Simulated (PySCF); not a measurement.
Si(CCH)Me3, C₅H₁₀Si.
Cartesian coordinates in Å at the PBE0-D3(BJ)/def2-SVP level; atoms count from 1:
```
atom  x, y, z in Å
Si1   -0.0020   -0.0015   -0.0528
C2     0.0070   -0.0140    1.7971
C3     0.0087   -0.0256    3.0149
H4     0.0066   -0.0373    4.0903
C5     1.7780   -0.0005   -0.6493
H6     1.8180   -0.0412   -1.7495
H7     2.3219   -0.8723   -0.2542
H8     2.3064    0.9075   -0.3208
C9    -0.8922    1.5504   -0.6234
H10   -0.8881    1.6176   -1.7231
H11   -0.4010    2.4503   -0.2230
H12   -1.9388    1.5552   -0.2830
C13   -0.8991   -1.5405   -0.6460
H14   -1.9276   -1.5703   -0.2549
H15   -0.3817   -2.4521   -0.3099
H16   -0.9506   -1.5600   -1.7460
```

The closed-shell ground state was solved at several levels (PySCF, density fitting, gas phase, non-relativistic).

| level | basis functions | HOMO (eV) | LUMO (eV) | gap (eV) | dipole (D) |
| --- | --- | --- | --- | --- | --- |
| CAM-B3LYP/def2-SVPD | 204 | -9.21 | 1.14 | 10.35 | 0.42 |
| PBE0/pcSseg-1 | 159 | -7.83 | 0.48 | 8.31 | 0.43 |

Question: What might B3LYP/pcSseg-1 (159 basis functions) give for the same quantities?

Answer: HOMO -7.58 eV, LUMO 0.28 eV, gap 7.86 eV, dipole 0.42 D.

Question: Over all these levels, which gives the widest orbital gap and which the narrowest?

Answer: CAM-B3LYP/def2-SVPD (range-separated hybrid) has the widest, 10.35 eV, and B3LYP/pcSseg-1 (global hybrid, 20 % exact exchange) the narrowest, 7.86 eV. Functional and basis both differ between the two, so the spread mixes both effects.

Question: How far do the dipole and the HOMO energy spread over the levels?

Answer: The dipole runs from 0.42 to 0.43 D (mean 0.42 D) and the HOMO from -9.21 to -7.58 eV.

Wall times with 16 atoms in the input: B3LYP/pcSseg-1 NMR shielding, 39 s; PBE0/pcSseg-1 NMR shielding, 66 s; TDDFT CAM-B3LYP/def2-SVPD, 1.7 min. They ran on one thread of Intel Xeon at 2.5 GHz. The times give a sense of scale, and aren't a controlled comparison. The hosts were shared with other jobs.
